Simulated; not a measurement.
F IV, 6 electrons, occupied as 1s1.75 2s2 2p2.25 (fractional occupations, a model configuration). Method: non-relativistic Kohn-Sham, LDA (Slater exchange, Perdew-Zunger correlation), spin-unpolarised, spherical densities, point nucleus; computed with a radial shooting solver on a logarithmic mesh with Libxc functionals.

Local quantities along the radius. ELF = 1/(1 + alpha^2) is the electron localisation function; alpha = (tau - tau_W)/tau_unif compares the Pauli kinetic energy density with that of the uniform gas; -r V(r) is the screened charge that the Kohn-Sham potential presents (atomic units); r v_xc is r times the local exchange-correlation potential (hartree bohr).

| r (bohr) | ELF | alpha | -r V(r) | r v_xc |
|---|---|---|---|---|
| 0.008852 | 1.000 | 0.004248 | 8.867 | -0.06239 |
| 0.009981 | 1.000 | 0.004366 | 8.850 | -0.06988 |
| 0.01116 | 1.000 | 0.004495 | 8.832 | -0.07762 |
| 0.01259 | 1.000 | 0.004654 | 8.810 | -0.08678 |
| 0.01419 | 1.000 | 0.004842 | 8.785 | -0.09693 |
| 0.01587 | 1.000 | 0.005047 | 8.759 | -0.1073 |
| 0.0179 | 1.000 | 0.005306 | 8.728 | -0.1196 |
| 0.02002 | 1.000 | 0.005593 | 8.695 | -0.1321 |
| 0.02257 | 1.000 | 0.005960 | 8.656 | -0.1467 |
| 0.02525 | 1.000 | 0.006372 | 8.615 | -0.1615 |
| 0.02846 | 1.000 | 0.006909 | 8.565 | -0.1787 |
| 0.03209 | 1.000 | 0.007571 | 8.509 | -0.1973 |
| 0.0359 | 1.000 | 0.008337 | 8.451 | -0.2157 |
| 0.04047 | 1.000 | 0.009368 | 8.382 | -0.2368 |
| 0.04527 | 1.000 | 0.01059 | 8.310 | -0.2575 |
| 0.05104 | 1.000 | 0.01229 | 8.226 | -0.2807 |
| 0.05709 | 1.000 | 0.01437 | 8.139 | -0.3031 |
| 0.06437 | 1.000 | 0.01737 | 8.036 | -0.3275 |
| 0.07258 | 1.000 | 0.02152 | 7.925 | -0.3520 |
| 0.08118 | 0.999 | 0.02698 | 7.812 | -0.3746 |
| 0.09153 | 0.999 | 0.03543 | 7.681 | -0.3978 |
| 0.1024 | 0.998 | 0.04718 | 7.551 | -0.4180 |
| 0.1154 | 0.996 | 0.06657 | 7.402 | -0.4373 |
| 0.1291 | 0.991 | 0.09537 | 7.255 | -0.4525 |
| 0.1456 | 0.979 | 0.1464 | 7.089 | -0.4651 |
| 0.1641 | 0.948 | 0.2352 | 6.913 | -0.4732 |
| 0.1836 | 0.874 | 0.3803 | 6.741 | -0.4765 |
| 0.207 | 0.699 | 0.6555 | 6.548 | -0.4758 |
| 0.2315 | 0.455 | 1.094 | 6.359 | -0.4723 |
| 0.261 | 0.234 | 1.811 | 6.150 | -0.4681 |
| 0.292 | 0.129 | 2.593 | 5.951 | -0.4675 |
| 0.3292 | 0.095 | 3.093 | 5.736 | -0.4756 |
| 0.3712 | 0.111 | 2.824 | 5.524 | -0.4963 |
| 0.4151 | 0.184 | 2.104 | 5.330 | -0.5270 |
| 0.4681 | 0.350 | 1.363 | 5.123 | -0.5685 |
| 0.5236 | 0.551 | 0.9026 | 4.931 | -0.6101 |
| 0.5903 | 0.720 | 0.6235 | 4.728 | -0.6522 |
| 0.6603 | 0.809 | 0.4857 | 4.544 | -0.6847 |
| 0.7444 | 0.855 | 0.4116 | 4.356 | -0.7086 |
| 0.8394 | 0.872 | 0.3826 | 4.182 | -0.7184 |
| 0.9388 | 0.871 | 0.3845 | 4.036 | -0.7130 |
| 1.059 | 0.853 | 0.4157 | 3.897 | -0.6911 |
| 1.184 | 0.814 | 0.4779 | 3.783 | -0.6562 |
| 1.335 | 0.737 | 0.5972 | 3.674 | -0.6043 |
| 1.493 | 0.616 | 0.7903 | 3.581 | -0.5447 |
| 1.684 | 0.427 | 1.159 | 3.489 | -0.4722 |
| 1.898 | 0.223 | 1.865 | 3.402 | -0.3950 |
| 2.123 | 0.090 | 3.180 | 3.325 | -0.3226 |
| 2.394 | 0.025 | 6.254 | 3.250 | -0.2488 |
| 2.677 | 0.006 | 13.06 | 3.187 | -0.1865 |
| 3.019 | 0.001 | 32.45 | 3.130 | -0.1295 |
| 3.377 | 0.000 | 85.81 | 3.087 | -0.08672 |
| 3.807 | 0.000 | 280.6 | 3.052 | -0.05232 |

On this mesh the ELF has minima near r = 0.33 bohr, which separate the shells, and maxima near 0.84 (0.87).

Run time: the run behind this took 0.04 s on one thread (processor not recorded).
